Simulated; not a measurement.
All-electron atom: Ni in [Ar] 3d7 4s2 4d1 (not the ground configuration).

All-electron calculation, Dirac Kohn-Sham, LDA (Slater exchange, Perdew-Zunger correlation), spin-unpolarised, spherical densities, point nucleus; open shells are shared between the two j in proportion to 2j + 1. Program: a radial shooting solver on a logarithmic mesh with Libxc functionals.

Energy parts (eV):
part                      energy
total                 -41294.862
kinetic                41946.629
electron-nucleus      -98966.923
Hartree                17365.196
exchange-correlation   -1639.764

Orbitals (lengths in bohr, moments of r in powers of bohr):
orbital,occ.,eigenvalue (eV),<r>,<r^4>
1s1/2,2,-8206.079,0.05417,0.00004005
2s1/2,2,-993.1080,0.2452,0.008792
2p1/2,2,-869.0777,0.2133,0.006372
2p3/2,4,-851.6421,0.2166,0.006700
3s1/2,2,-123.0809,0.7371,0.6389
3p1/2,2,-85.1932,0.7649,0.8351
3p3/2,4,-82.9319,0.7748,0.8791
3d3/2,2.8,-20.9379,0.9230,3.127
3d5/2,4.2,-20.6728,0.9282,3.203
4s1/2,2,-11.8150,2.419,73.93
4d3/2,0.4,-0.7084,9.078,16360
4d5/2,0.6,-0.7068,9.094,16440

The highest occupied level is 4d5/2 at -0.707 eV. Summed over all electrons, <r^2> = 124.4 bohr^2, which gives a Langevin (diamagnetic) susceptibility term of -98.5 x 10^-6 cm^3/mol.

Cost: the calculation behind this took 0.16 s on one thread (processor not recorded).
